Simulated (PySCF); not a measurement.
A geometry optimisation, step by step.

(MeGaAsH)3 ring, C₃H₁₂As₃Ga₃.
Bonds: Ga1–C2, Ga1–As3, Ga1–As9, As3–Ga4, Ga4–C5, Ga4–As6, As6–Ga7, Ga7–C8, Ga7–As9. Hydrogens: H10, H11, H12 on C2; H13 on As3; H14, H15, H16 on C5; H17 on As6; H18, H19, H20 on C8; H21 on As9.

Computed by this run: PySCF, PBE0-D3(BJ)/def2-SVP geometry optimisation, gas phase; density fitting, grid level 1; the optimiser is geomeTRIC in internal coordinates, started from a GFN2-xTB structure with every atom displaced at random (about 0.03 Å). 6 of its 8 geometries are shown. The frame can shift and turn from step to step; on so coarse a grid that alone can change the energy by a few meV, and forces under 0.02 eV/Å are noise.

Step 0: E = -342877.2050 eV, largest atomic force 4.578 eV/Å
```
atom  x, y, z in Å  |  force x, y, z in eV/Å
Ga1    -1.266   -0.750    0.706   -1.827   0.891  -0.034
C2     -3.181   -0.553   -0.250    0.858   0.075   1.702
As3     0.352   -2.042   -0.521    0.432   0.672  -0.280
Ga4     1.272    0.271   -1.150   -1.103   0.200  -0.995
C5      0.534    0.959   -3.004   -0.105   1.464   1.578
As6     2.411    1.964    0.241   -0.482  -0.585   0.417
Ga7     1.319    0.594    2.016    0.008  -0.743   0.268
C8      2.328   -1.150    2.469   -4.096  -0.099   2.042
As9    -1.090    0.729    2.837    1.038   0.043  -1.829
H10    -3.875    0.066    0.364    0.445  -0.163  -0.205
H11    -3.641   -1.539   -0.348    0.025  -0.293  -0.176
H12    -3.054   -0.093   -1.224    0.139   0.149  -0.532
H13    -0.586   -1.979   -1.746    0.177  -0.017   0.188
H14    -0.527    1.390   -2.880    1.292  -0.712   0.026
H15     0.515    0.166   -3.742    0.056  -0.320  -0.457
H16     1.190    1.833   -3.302   -0.526  -0.914   0.017
H17     1.132    2.799    0.096    0.094   0.029  -0.198
H18     2.972   -1.415    1.710    1.814  -0.765  -2.080
H19     2.841   -1.138    3.431    0.283   0.239   0.275
H20     1.501   -1.986    2.596    1.490   1.448  -0.397
H21    -1.334    1.890    1.773   -0.010  -0.600   0.667
```

Step 1: E = -342878.1019 eV, largest atomic force 0.877 eV/Å
```
atom  x, y, z in Å  |  force x, y, z in eV/Å
Ga1    -1.295   -0.711    0.670   -0.722   0.404   0.166
C2     -3.132   -0.543   -0.135    0.436  -0.121   0.404
As3     0.365   -1.963   -0.567    0.274   0.372  -0.016
Ga4     1.200    0.291   -1.204   -0.422   0.017  -0.283
C5      0.583    0.971   -2.982    0.250   0.017   0.477
As6     2.321    1.921    0.223   -0.165  -0.322   0.288
Ga7     1.275    0.529    1.951    0.025  -0.126   0.088
C8      2.239   -1.145    2.453   -0.521   0.097   0.130
As9    -1.045    0.672    2.734    0.584  -0.280  -0.592
H10    -3.782    0.061    0.515    0.035   0.020  -0.054
H11    -3.575   -1.546   -0.239   -0.016   0.016  -0.145
H12    -3.043   -0.069   -1.123   -0.070  -0.058  -0.069
H13    -0.560   -1.936   -1.784    0.004  -0.062  -0.028
H14    -0.439    1.368   -2.865   -0.018  -0.110   0.018
H15     0.582    0.179   -3.743   -0.012   0.040  -0.085
H16     1.232    1.811   -3.272   -0.008  -0.088  -0.171
H17     1.060    2.767    0.024    0.050   0.050  -0.084
H18     2.949   -1.444    1.673    0.151  -0.047   0.012
H19     2.741   -1.072    3.429    0.147   0.125  -0.061
H20     1.474   -1.935    2.566    0.122   0.012  -0.098
H21    -1.339    1.810    1.749   -0.123   0.044   0.104
```

Step 3: E = -342878.2669 eV, largest atomic force 0.191 eV/Å
```
atom  x, y, z in Å  |  force x, y, z in eV/Å
Ga1    -1.406   -0.667    0.650   -0.102  -0.017  -0.031
C2     -3.253   -0.598   -0.040    0.022  -0.065  -0.111
As3     0.295   -1.849   -0.634   -0.042   0.044   0.052
Ga4     1.121    0.337   -1.279    0.057   0.077  -0.011
C5      0.667    1.034   -3.064    0.012  -0.076  -0.061
As6     2.335    1.819    0.223    0.037  -0.069  -0.055
Ga7     1.293    0.450    1.913    0.021   0.099  -0.013
C8      2.294   -1.140    2.507    0.157  -0.042  -0.101
As9    -0.982    0.583    2.686    0.014  -0.077   0.043
H10    -3.904   -0.029    0.637   -0.033   0.011   0.019
H11    -3.659   -1.615   -0.162    0.007   0.004   0.027
H12    -3.259   -0.123   -1.035    0.003   0.003   0.030
H13    -0.624   -1.901   -1.855    0.011  -0.064  -0.008
H14    -0.346    1.461   -3.000   -0.056   0.039  -0.022
H15     0.650    0.239   -3.825   -0.013  -0.008   0.034
H16     1.361    1.825   -3.378    0.018   0.048   0.000
H17     1.151    2.764   -0.001    0.020   0.036   0.042
H18     3.068   -1.433    1.776   -0.098   0.052   0.088
H19     2.792   -0.939    3.469   -0.021   0.005   0.004
H20     1.607   -1.986    2.647   -0.016  -0.066   0.044
H21    -1.390    1.786    1.834    0.001   0.066   0.029
```

Step 4: E = -342878.2887 eV, largest atomic force 0.098 eV/Å
```
atom  x, y, z in Å  |  force x, y, z in eV/Å
Ga1    -1.464   -0.646    0.652    0.024  -0.009  -0.035
C2     -3.316   -0.654   -0.021   -0.061   0.006  -0.055
As3     0.249   -1.803   -0.637   -0.018   0.044   0.027
Ga4     1.100    0.370   -1.311    0.040   0.026  -0.017
C5      0.680    1.067   -3.107   -0.080  -0.013  -0.054
As6     2.394    1.772    0.202   -0.017  -0.029  -0.062
Ga7     1.313    0.442    1.900   -0.029   0.036   0.000
C8      2.324   -1.136    2.523    0.047  -0.045  -0.028
As9    -0.965    0.580    2.691   -0.009  -0.036   0.001
H10    -3.989   -0.106    0.654   -0.004  -0.019  -0.003
H11    -3.683   -1.686   -0.135    0.022  -0.010   0.043
H12    -3.353   -0.188   -1.020    0.029   0.015   0.023
H13    -0.662   -1.920   -1.858    0.012  -0.027  -0.005
H14    -0.321    1.530   -3.060    0.038   0.007  -0.005
H15     0.634    0.260   -3.854    0.006  -0.018   0.029
H16     1.400    1.829   -3.438   -0.004  -0.001   0.045
H17     1.272    2.796    0.012    0.019   0.017   0.031
H18     3.107   -1.425    1.805   -0.039   0.021  -0.001
H19     2.820   -0.893    3.477   -0.028  -0.010   0.025
H20     1.661   -1.999    2.688    0.014   0.038   0.023
H21    -1.390    1.825    1.907    0.038   0.007   0.018
```

Step 6: E = -342878.2940 eV, largest atomic force 0.027 eV/Å
```
atom  x, y, z in Å  |  force x, y, z in eV/Å
Ga1    -1.468   -0.625    0.650    0.015   0.011  -0.008
C2     -3.323   -0.692   -0.014   -0.012   0.012   0.014
As3     0.260   -1.772   -0.619    0.004  -0.011   0.005
Ga4     1.082    0.395   -1.332    0.000   0.017  -0.020
C5      0.635    1.067   -3.131   -0.021  -0.001   0.007
As6     2.418    1.766    0.167   -0.024  -0.012   0.004
Ga7     1.331    0.459    1.886    0.003  -0.011   0.014
C8      2.330   -1.121    2.526   -0.001   0.014   0.019
As9    -0.942    0.595    2.690   -0.009   0.001  -0.002
H10    -4.015   -0.162    0.656    0.005  -0.003   0.000
H11    -3.648   -1.740   -0.109    0.007  -0.005  -0.001
H12    -3.370   -0.236   -1.016    0.001  -0.006  -0.003
H13    -0.637   -1.961   -1.840    0.003   0.000  -0.001
H14    -0.358    1.543   -3.084    0.005  -0.003   0.003
H15     0.579    0.243   -3.857    0.005  -0.002  -0.001
H16     1.361    1.817   -3.475    0.004  -0.007  -0.001
H17     1.336    2.838    0.026    0.004   0.004  -0.003
H18     3.106   -1.425    1.810    0.013  -0.010  -0.011
H19     2.824   -0.868    3.479    0.004   0.000  -0.003
H20     1.660   -1.974    2.711   -0.005   0.015  -0.008
H21    -1.347    1.869    1.945    0.000  -0.004  -0.006
```

Step 7: E = -342878.2940 eV, largest atomic force 0.020 eV/Å
```
atom  x, y, z in Å  |  force x, y, z in eV/Å
Ga1    -1.461   -0.622    0.649    0.007   0.005   0.001
C2     -3.317   -0.699   -0.010    0.005   0.005   0.014
As3     0.270   -1.772   -0.614    0.005  -0.010  -0.003
Ga4     1.076    0.398   -1.337   -0.003   0.007  -0.002
C5      0.616    1.061   -3.135    0.003   0.002   0.008
As6     2.413    1.770    0.156   -0.013  -0.008   0.007
Ga7     1.336    0.467    1.884    0.006  -0.010   0.011
C8      2.336   -1.110    2.529    0.003   0.018   0.010
As9    -0.938    0.601    2.688   -0.006   0.006  -0.001
H10    -4.010   -0.171    0.659    0.002   0.001   0.001
H11    -3.634   -1.750   -0.099   -0.001  -0.002  -0.006
H12    -3.367   -0.248   -1.014   -0.007  -0.007  -0.004
H13    -0.625   -1.975   -1.835   -0.001   0.002   0.002
H14    -0.378    1.536   -3.085   -0.005  -0.002   0.000
H15     0.560    0.234   -3.857   -0.001   0.001  -0.005
H16     1.340    1.811   -3.484    0.000  -0.004  -0.009
H17     1.334    2.846    0.023    0.000   0.002  -0.006
H18     3.109   -1.421    1.812    0.006  -0.004   0.000
H19     2.831   -0.856    3.482    0.008   0.002  -0.006
H20     1.661   -1.958    2.718   -0.006  -0.001  -0.005
H21    -1.341    1.874    1.940   -0.004  -0.003  -0.006
```

Q: Summarise the path.

A: The energy falls by 25.11 kcal/mol from step 0 to step 7; nine tenths of that is first reached at step 2. It never rises by more than 0.2 meV. The largest force goes from 4.578 to 0.020 eV/Å. Among the bonds Ga1–C2 changes most, from 2.149 to 1.971 Å; the atoms move by 0.243 Å rms after alignment.

Q: Follow the three bonds and two angles with the largest change from start to end.

A: 
```
step  E above end (kcal/mol)  largest force (eV/Å)  Ga1–C2 (Å)  Ga1–As9 (Å)  As3–Ga4 (Å)  As3–Ga1–As9 (°)  As3–Ga4–As6 (°)
   0                   25.11                 4.578       2.149        2.600        2.567            132.7            130.1
   1                    4.43                 0.877       2.012        2.497        2.486            129.8            127.6
   2                    1.53                 0.204       1.956        2.433        2.430            126.8            125.2
   3                    0.62                 0.191       1.973        2.427        2.425            124.8            123.7
   4                    0.12                 0.098       1.970        2.431        2.428            122.6            121.9
   5                    0.02                 0.066       1.974        2.433        2.426            121.7            121.1
   6                    0.00                 0.027       1.971        2.434        2.425            121.4            120.6
   7                    0.00                 0.020       1.971        2.434        2.425            121.3            120.3
```

What follows is the cost of the whole optimisation. Hardware: AMD EPYC 9R45, 2 threads, no GPU, shared host with 96 logical CPUs at a one-minute load of 18. Cost: 4.5 min wall, 10 min CPU, 4.0 GiB resident at most.
